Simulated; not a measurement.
The numbers below are computed, except where a source is named.
Ge3+, configuration [Ar] 3d10 4s1. Level of theory: scalar-relativistic Kohn-Sham, r2SCAN, spin-unpolarised, spherical densities, finite nucleus; meta-GGA in the generalised Kohn-Sham scheme; Fermi nuclear charge, rms radius 4.0742 fm (a radial shooting solver on a logarithmic mesh with Libxc functionals).

Normalised radial functions P(r) = r R(r), r in bohr:

| r | 1s |
|---|---|
| 0.001792 | 0.6565 |
| 0.002054 | 0.7431 |
| 0.002372 | 0.8461 |
| 0.002717 | 0.9551 |
| 0.003113 | 1.0764 |
| 0.003567 | 1.2109 |
| 0.004086 | 1.3594 |
| 0.004681 | 1.5224 |
| 0.005407 | 1.7111 |
| 0.006194 | 1.9045 |
| 0.007097 | 2.1120 |
| 0.00813 | 2.3323 |
| 0.009315 | 2.5634 |
| 0.01067 | 2.8019 |
| 0.01232 | 3.0576 |
| 0.01412 | 3.2959 |
| 0.01618 | 3.5235 |
| 0.01853 | 3.7313 |
| 0.02123 | 3.9087 |
| 0.02433 | 4.0442 |
| 0.0281 | 4.1284 |
| 0.03219 | 4.1396 |
| 0.03688 | 4.0742 |
| 0.04225 | 3.9254 |
| 0.04841 | 3.6912 |
| 0.0559 | 3.3551 |
| 0.06405 | 2.9668 |
| 0.07338 | 2.5294 |
| 0.08407 | 2.0688 |
| 0.09631 | 1.6142 |
| 0.1103 | 1.1941 |
| 0.1274 | 0.8118 |
| 0.146 | 0.5244 |
| 0.1673 | 0.3125 |
| 0.1916 | 0.1699 |
| 0.2196 | 0.0832 |
| 0.2515 | 0.0362 |
| 0.2905 | 0.0129 |
| 0.3328 | 0.0041 |
| 0.3813 | 0.0011 |
| 0.4369 | 0.0002 |
| 0.5005 | 0.0000 |
| 0.578 | 0.0000 |
| 0.6622 | 0.0000 |
| 0.7587 | 0.0000 |
| 0.8692 | 0.0000 |
| 0.9959 | 0.0000 |
| 1.141 | 0.0000 |
| 1.318 | 0.0000 |
| 1.51 | 0.0000 |
| 1.73 | 0.0000 |
| 1.982 | 0.0000 |
| 2.27 | 0.0000 |
| 2.601 | 0.0000 |
| 3.004 | 0.0000 |
| 3.441 | 0.0000 |
| 3.943 | 0.0000 |
| 4.517 | 0.0000 |
| 5.175 | 0.0000 |
| 5.929 | 0.0000 |
| 6.847 | 0.0000 |
| 7.845 | 0.0000 |
| 8.988 | 0.0000 |

1s: eigenvalue -11026.8 eV, 0 radial nodes, <r> = 0.0470 bohr, 90 % of the charge inside 0.0840 bohr.

Timing: the run behind this took 0.09 s of wall time on one thread (processor not recorded).
